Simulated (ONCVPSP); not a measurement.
# How hard is this K (Z = 19) ONCV potential?

potassium (K), optimised norm-conserving Vanderbilt (ONCV), made with ONCVPSP 4.0.1 (PBE, scalar-relativistic). Core [Ne], reference 3s2 3p6 4s1. Waves: 3s+4s: rc 1.85 bohr, ncon 5, nbas 9, qcut 8.3 1/bohr, 3 projectors, debl 0.9 Ha; 3p: rc 2.15 bohr, ncon 3, nbas 7, qcut 5.1 1/bohr, 1 projector; d scattering state at 0.18 Ha: rc 2.15 bohr, ncon 3, nbas 8, qcut 5.2 1/bohr, 3 projectors, debl 1.7 Ha. Local part: polynomial inside 1.15 bohr (lpopt 5, dvloc0 6 Ha). Core correction: Teter function, fcfact 5.5, rcfact 1.05.

Question: For each optimised wave give the share of its norm inside rc, the residual kinetic energy above qcut (Ha) and the cutoffs (Ha) for errors of 10, 1, 0.1 and 0.01 mHa per electron.

Answer:

```
         wave  norm inside rc  residual KE  10 mHa  1 mHa  0.1 mHa     0.01 mHa
           3s           0.883      1.1e-07    15.4   20.8     25.2         28.7
           4s           0.024      1.7e-08     5.4   14.9     20.8         25.3
s projector 3           0.073      9.4e-08    12.4   19.0     24.2         28.4
           3p           0.881      2.1e-05     7.7   10.0     11.7         17.5
d projector 1           0.251      1.7e-04     8.9   11.6     17.6         65.7
d projector 2           0.191      8.3e-03    13.4   35.8     75.8  not reached
d projector 3           0.189      4.8e-02    16.2   31.1     68.6        136.0
```

The occupied waves need 21 Ha and 25 Ha for 1 and 0.1 mHa.

Run time: the ONCVPSP run behind this took 5 s of wall time on one thread (processor not recorded).
